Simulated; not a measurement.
Born–Oppenheimer molecular dynamics of CH5B2N (9 atoms, charge 0, multiplicity 1). It goes on from the last frame of an earlier run, with new velocities.

Computed with RKS PBE0/STO-3G.

```json
{
 "ensemble": "NVT, Langevin thermostat",
 "time step": "1 fs",
 "steps asked": "266",
 "set temperature": "100 K",
 "friction": "0.001 /fs",
 "seed": "447149"
}
```

First frame:

```xyz
9
Properties=species:S:1:pos:R:3
N -0.595 1.215 -0.940
B 0.130 0.284 -0.248
B 1.228 -0.730 0.009
C -0.081 -0.825 0.874
H -0.254 1.733 -1.743
H -1.534 1.588 -0.651
H 2.303 -1.151 0.079
H -0.955 -1.362 0.464
H -0.162 -0.728 1.955
```

(1) What does the run give?

(2) What happens to the structure?

(3) How do temperature and energy run in time?

Results:

(1) The run went to its last step.

```
steps done                                               : 266
time covered                                             : 266 fs
mean temperature over the second half                    : 135 K
spread of the potential energy over the second half      : 3.8 meV per atom
mean potential energy of the second half above the start : -8.4 meV per atom
```

The mean temperature of the second half is 35 % above the set value. A run of 0.27 ps of so small a system gives no equilibrium averages. Limits of this set-up: minimal basis.

(2) The same pairs are bonded in the first frame and the last. Pairs count as bonded within 1.25 times the sum of covalent radii (0.12 Å more for H–H). Another seed would give other details.

(3) 
```tsv
time (fs)	T (K)	potential energy less start (eV)
0.0	89	0.000
22.0	145	-0.073
44.0	103	-0.030
66.0	139	-0.068
88.0	150	-0.076
110.0	138	-0.066
132.0	121	-0.056
154.0	160	-0.090
176.0	169	-0.108
198.0	107	-0.042
220.0	136	-0.075
242.0	97	-0.043
264.0	148	-0.108
```

The run took 9.5 min on 1 thread of Intel(R) Xeon(R) Platinum 8259CL CPU @ 2.50GHz (Skylake/Cascade Lake), with other jobs on the host, peak memory 0.1 GiB.
